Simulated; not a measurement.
Results of a calculation; reference values are marked as such.
All-electron atom: the rutherfordium ion Rf4+ in [Rn] 5f13 6d1 (not the ground configuration).

Level of theory: scalar-relativistic Kohn-Sham, Wu-Cohen GGA, spin-polarised, spherical densities, point nucleus; open shells are filled with parallel spins first (spin-orbit coupling, left out, can overturn this in heavy ions) (a radial shooting solver on a logarithmic mesh with Libxc functionals).

Energy parts (Ry):
total: -77037.8803
kinetic: 97201.7933
electron-nucleus: -200791.1863
Hartree: 27730.7971
exchange-correlation: -1179.2844

Orbitals (lengths in bohr, moments of r in powers of bohr; <r^-3> diverges for s and p1/2; r(90%) holds 90 % of the orbital's charge):
orbital  occ.  eigenvalue (Ry)       <r^4>      <r>  r(90%)  <r^-3>
1s down     1        -11638.56   9.735e-08  0.01119  0.0211       -
1s up       1        -11638.56   9.735e-08  0.01119  0.0211       -
2s up       1        -2289.747  0.00001247  0.04697  0.0739       -
2s down     1        -2289.745  0.00001247  0.04697  0.0739       -
2p up       3        -1797.463  0.00001338  0.04577  0.0752   81840
2p down     3        -1797.461  0.00001338  0.04577  0.0752   81840
3s up       1        -602.3757   0.0004406   0.1219   0.180       -
3s down     1        -602.3618   0.0004406   0.1219   0.180       -
3p up       3        -469.5911   0.0005950   0.1295   0.194   20860
3p down     3        -469.5761   0.0005950   0.1295   0.194   20860
3d up       5        -377.4403   0.0004699   0.1187   0.184    2028
3d down     5        -377.4274   0.0004699   0.1187   0.184    2028
4s up       1        -166.6466    0.008413   0.2609   0.373       -
4s down     1        -166.6363    0.008413   0.2609   0.373       -
4p up       3        -123.6070     0.01275   0.2876   0.414    5846
4p down     3        -123.5983     0.01275   0.2876   0.414    5846
4d up       5        -88.48900     0.01557   0.2970   0.437   529.7
4d down     5        -88.47913     0.01557   0.2969   0.437   529.7
4f up       7        -53.90936     0.01512   0.2851   0.436   123.3
4f down     7        -53.89497     0.01511   0.2851   0.436   123.3
5s up       1        -42.09857      0.1310   0.5239   0.737       -
5s down     1        -42.05727      0.1309   0.5238   0.737       -
5p up       3        -28.13116      0.2298   0.5992   0.850    1566
5p down     3        -28.08094      0.2296   0.5990   0.849    1567
5d up       5        -15.83721      0.4250   0.6863   0.993   121.1
5d down     5        -15.78215      0.4245   0.6861   0.993   121.2
6s up       1         -8.93447       2.810    1.123    1.59       -
6s down     1         -8.87386       2.797    1.122    1.59       -
6p up       3         -5.54298       7.028    1.402    2.01   263.8
6p down     3         -5.47341       6.979    1.399    2.00   265.3
5f up       7         -4.58455       1.796   0.9114    1.42   17.10
5f down     6         -4.52409       1.781   0.9101    1.41   17.14
6d up       1         -2.82545       28.81    1.961    2.87   12.15
6d down     0         -2.74576       29.04    1.963    2.88   12.19

The highest occupied level is 6d up at -38.442 eV. The density falls to 0.001 e/bohr^3 at r = 3.27 bohr. Summed over all electrons, <r^2> = 44.87 bohr^2, which gives a Langevin (diamagnetic) susceptibility term of -35.5 x 10^-6 cm^3/mol.

Cost: the run behind this took 0.31 s (wall time) on one thread (processor not recorded).
